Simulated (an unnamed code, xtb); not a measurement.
## Two structures of AlClH2OSi

Structure I: a singlet given by its coordinates. Structure II: `[SiH][O][AlH][Cl]`, a singlet. Both are isolated molecules in the gas phase, relaxed with B3LYP-D3(BJ)/def2-SVP; the shapes shown needn't be the lowest conformers.

I (Å):

```xyz
6

Al   -2.7004    1.5406    2.3305
Cl   -2.8151   -0.4506    3.7719
O    -2.3588    0.2856    1.0518
Si   -2.3415   -1.2290    1.5945
H    -1.4199    2.3420    2.7839
H    -4.1642    2.1240    2.2645
```

Close contacts (Å): Al1–Cl2 2.46, Al1–O3 1.82, Cl2–Si4 2.36, O3–Si4 1.61, Al1–H5 1.58, Al1–H6 1.58.

II (Å):

```xyz
6

Al   -0.4401   -0.4797   -0.3005
Cl   -0.6818   -1.7794    1.3319
O     0.1631    1.0786    0.0108
Si    0.8855    2.5333    0.3750
H    -0.4057    3.3523    0.6377
H    -0.7867   -0.9280   -1.7567
```

Energies in hartree; the thermal terms are from B3LYP-D3(BJ)/def2-SVP harmonic frequencies (ideal gas, rigid rotor, one conformer each, 298.15 K, 1 atm) and include the zero-point energy:

```
                                I            II
E, CCSD(T)/def2-TZVP  −1067.226340  −1067.219249
   zero-point energy      0.020414      0.019827
        H(298 K) − E      0.027074      0.027150
        G(298 K) − E     −0.009350     −0.011792
```

Question: Work out ΔE, ΔE₀, ΔH and ΔG for I → II in kcal/mol (1 Eh = 627.51 kcal/mol) and the equilibrium ratio [II]/[I].

Answer: 1. ΔE = −1067.219249 − (−1067.226340) = +0.007091 Eh = +4.45 kcal/mol.
2. ΔE₀ = ΔE + ΔZPE = +0.007091 + (−0.000587) Eh = +4.08 kcal/mol.
3. ΔH = ΔE + (+0.000076) Eh = +4.50 kcal/mol.
4. ΔG = ΔE + (−0.002442) Eh = +2.92 kcal/mol, so ΔS = (ΔH − ΔG)/T = +22.2 J/(mol K).
5. kT = 0.9442 mEh, so K = [II]/[I] = exp(−ΔG/kT) = exp(−4.92) ≈ 0.0073.

Structure I is favoured at this temperature. An error of 1 kcal/mol in ΔG would change K by a factor of 5.4. HF/def2-TZVP gave ΔE the other sign. Mirror images and further conformers aren't counted.

Other levels gave ΔE = +4.9 (B3LYP-D3(BJ)/def2-SVP); −2.2 (HF/def2-TZVP); +5.6 (MP2/def2-TZVP) kcal/mol. The correlated steps freeze 16 core orbitals. Programs: unnamed code.

The unnamed code was a development build.
